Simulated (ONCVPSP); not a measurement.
## Scattering properties, ONCV potential for Tl

```json
{
  "Element": "thallium (Tl)",
  "Generator": "ONCVPSP 4.0.1",
  "Type": "optimised norm-conserving Vanderbilt (ONCV)",
  "Functional": "LDA (Perdew-Zunger)",
  "Relativity": "scalar-relativistic",
  "Frozen core": "[Xe] 4f14 5d10",
  "Valence charge": "3",
  "Reference configuration": "6s2 6p1",
  "Partial waves": "6s: rc 1.90 bohr, ncon 4, nbas 8, qcut 3 1/bohr, 1 projector; 6p: rc 2.20 bohr, ncon 4, nbas 8, qcut 3.4 1/bohr, 2 projectors, debl 1.2 Ha; d scattering state at 0.09 Ha: rc 1.75 bohr, ncon 4, nbas 8, qcut 5.5 1/bohr, 1 projector",
  "Local potential": "polynomial inside 1.35 bohr (lpopt 5, dvloc0 0 Ha)",
  "Core correction": "Teter function, fcfact 4.5, rcfact 1.7"
}
```

The phase is arctan(r·R′/R) of the radial function R(r), unwrapped; energies in Ha, scanned from -2 to 5 Ha. A pole is an energy at which the radial function vanishes at the test radius. The pseudo phase is shifted by a multiple of π to meet the all-electron one at the reference energy, and phase errors are pseudo minus all-electron; the curves can meet again beyond the range given. Levels narrower than the energy grid can be missing from the lists of poles.

Q: For each channel, where are the poles, and over which energies does the pseudopotential scatter like the atom?

A:

```csv
channel,radius (bohr),reference energy (Ha),"poles, all-electron","poles, pseudo",unbroken range about the reference energy with phases within 0.05 rad,phase error 1 Ha above the reference energy (rad)
s,1.93,-0.36,2.56,1.65,below 1.2,-0.025
p,2.24,-0.09,2.32,"0.06, 2.32",below 0.1,-3.142
d,1.77,0.09,0.24,0.24,below 2.3,+0.004
```

Note: ghosts flagged at negative energy: s at -166.3 eV, d at -15.5 eV; GHOST(+) flagged for p at 2.24 eV. A true bound ghost makes a file unfit for plane-wave use.

Phases in the d channel:

```
E (Ha)  all-electron  pseudo
 -1.98         0.985   0.992
 -1.62         0.748   0.761
 -1.26         0.170   0.197
 -0.90        -0.744  -0.728
 -0.54        -1.228  -1.225
 -0.18        -1.437  -1.437
  0.18        -1.554  -1.554
  0.54        -1.637  -1.636
  0.90        -1.706  -1.703
  1.26        -1.774  -1.768
  1.62        -1.852  -1.840
  1.98        -1.955  -1.930
  2.34        -2.111  -2.058
  2.70        -2.386  -2.262
  3.06        -2.898  -2.622
  3.42        -3.562  -3.191
  3.78        -4.006  -3.736
  4.14        -4.239  -4.065
  4.50        -4.370  -4.250
  4.86        -4.454  -4.363
```

Cost: the ONCVPSP run behind this took 4.3 s (wall time) on one thread (processor not recorded).
